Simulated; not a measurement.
Question: All-electron atom: Rg in [Rn] 5f14 6d10 7s1 (a chosen configuration; the ground configuration is not known). Calculated with a radial shooting solver on a logarithmic mesh with Libxc functionals: scalar-relativistic Kohn-Sham, LDA (Slater exchange, VWN5 correlation), spin-polarised, spherical densities, finite nucleus; open shells are filled with parallel spins first (spin-orbit coupling, left out, can overturn this in heavy ions); Fermi nuclear charge, rms radius 6.05 fm (estimated from 0.836 A^(1/3) + 0.57 fm). Some entries of the table are withheld. Estimate them.

orbital,occ.,eigenvalue (eV),<1/r> (bohr^-1)
1s up,1,-187345.5,182.5
1s down,1,-187345.4,182.5
2s up,1,-37959.96,43.11
2s down,1,-37959.95,43.11
2p up,3,-28727.07,30.98
2p down,3,-28727.06,30.98
3s up,1,-10140.43,15.40
3s down,1,-10140.42,15.40
3p up,3,-7673.980,12.12
3p down,3,-7673.973,12.12
3d up,5,-6143.416,10.92
3d down,5,-6143.410,10.92
4s up,1,-2873.282,6.738
4s down,1,-2873.272,6.738
4p up,3,-2074.800,5.499
4p down,3,-2074.789,5.499
4d up,5,-1492.694,4.922
4d down,5,-1492.682,4.922
4f up,7,-947.5863,4.565
4f down,7,-947.5753,4.565
5s up,1,-732.9664,3.193
5s down,1,-732.9507,3.193
5p up,3,-467.1933,2.616
5p down,3,-467.1738,2.616
5d up,5,-256.2445,2.229
5d down,5,-256.2190,2.229
6s up,1,-126.3531,1.437
6s down,1,-126.3124,1.437
5f up,7,-63.3076,1.779
5f down,7,-63.2743,1.780
6p up,3,(1),1.098
6p down,3,(2),1.099
7s up,1,-8.8479,(3)
7s down,0,-8.3402,(4)
6d up,5,-6.7665,0.7015
6d down,5,-6.4307,0.7060

Answer: 
(1) 6p up eigenvalue (eV): -56.4963
(2) 6p down eigenvalue (eV): -56.4008
(3) 7s up <1/r> (bohr^-1): 0.4947
(4) 7s down <1/r> (bohr^-1): 0.4941

The calculation behind this took 0.47 s on one thread (processor not recorded).
